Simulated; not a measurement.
Reactions of `CCCCCCC`.

Program: an electronic-structure code. Geometries: PBE0-D4/def2-TZVP. ΔE: electronic, gas phase. CBS: MP2 limit from def2 TZ/QZ plus the TZ coupled-cluster correction, frozen cores. This one scheme is used for every species. For Ge outer-core shells are correlated without core-valence functions, which leaves a few kJ/mol of doubt a bond. Scalar relativity is left out up to krypton. Each species was taken in one conformer, which may not be the lowest.

Problem. Order these by ΔE at CCSD(T)/CBS, lowest first. (Best estimate.)
A. `CCCCCCC` + `CCC` → `CCCCCCCC` + `CC`
B. `CCCCCCC` + `C[O][GeH]([OH])[F]` → `C[O][GeH]([F])[O]C` + `CCCCCC`
C. `CCCCCCC` + `[NH2][GeH3]` → `CC[NH][GeH3]` + `CCCCC`
D. `CCCCCCC` + `BNC` → `BN(C)CC` + `CCCCC`
E. `CCCCCCC` + `C#CO` → `C#COC` + `CCCCCC`
F. `CCCCCCC` + H₂ → `CCCCC` + `CC`
G. `CCCCCCC` + `FBF` → `CCB(F)F` + `CCCCC`

Solution. F (-0.60 eV), G (-0.44 eV), A (+0.01 eV), D (+0.22 eV), C (+0.33 eV), E (+0.46 eV), B (+0.64 eV).

Largest T1 diagnostic: 0.013, for `FBF`.

Wall-clock times of runs on species here: PBE0-D4/def2-TZVP vibrational analysis (10 runs), 0.15 s to 17 min each. They ran on 2 to 4 threads of various AMD EPYC, Arm Neoverse and Intel Xeon processors (where recorded), plus one NVIDIA H100 GPU for one of the runs. Some shared hosts and GPUs; development build.
